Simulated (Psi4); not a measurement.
Intended: HCl2Ge (SMILES [Cl][GeH][Cl]), doublet, at a GFN2-xTB geometry, B3LYP/def2-SVP (Psi4).

Psi4 was given this input:
```
memory 2 GB

molecule mol {
0 2
Cl   -0.523830   -1.716355   -0.352223
Ge    0.509805    0.011719    0.422822
Cl   -0.547906    1.694003   -0.417714
H     1.905743    0.004978   -0.441385
}

set {
  basis def2-svp
  reference uks
  basis_set df
}

energy('b3lyp')
print_variables()
```

What the program printed (banner, timings and long lists left out):

```
Error: option BASIS_SET is not contained in the list of available options.

Error: option BASIS_SET is not contained in the list of available options.

Did you mean?

Did you mean?

Traceback (most recent call last):
  File "psi4", line 375, in <module>
  File "<string>", line 25, in <module>

RuntimeError:
Fatal Error: BASIS_SET is not a valid option.
The most recent 5 function calls were:

psi::PsiException::PsiException(std::__cxx11::basic_string<char, std::char_traits<char>, std::allocator<char> >, char const*, int)

Printing out the relevant lines from the Psithon --> Python processed input file:
    H     1.905743    0.004978   -0.441385
    ""","mol")
    core.IO.set_default_namespace("mol")
    core.set_global_option("BASIS", "def2-svp")
    core.set_global_option("REFERENCE", "uks")
--> core.set_global_option("BASIS_SET", "df")
    energy('b3lyp')
    print_variables()

!----------------------------------------------------------------------------------!
!                                                                                  !
! Fatal Error: BASIS_SET is not a valid option.                                    !
! The most recent 5 function calls were:                                           !
! psi::PsiException::PsiException(std::__cxx11::basic_string<char,                 !
!     std::char_traits<char>, std::allocator<char> >, char const*, int)            !
!                                                                                  !
!----------------------------------------------------------------------------------!
```

### Question
What went wrong, and how is it mended?

### Answer
An option was typed that Psi4 doesn't have. The program stops before any SCF cycle: `Fatal Error: BASIS_SET is not a valid option.`. Mend: drop it, or use the name from the manual with a value that fits.
```diff
   reference uks
-  basis_set df
 }
```
The mended run converges to -2997.56614 Eh.
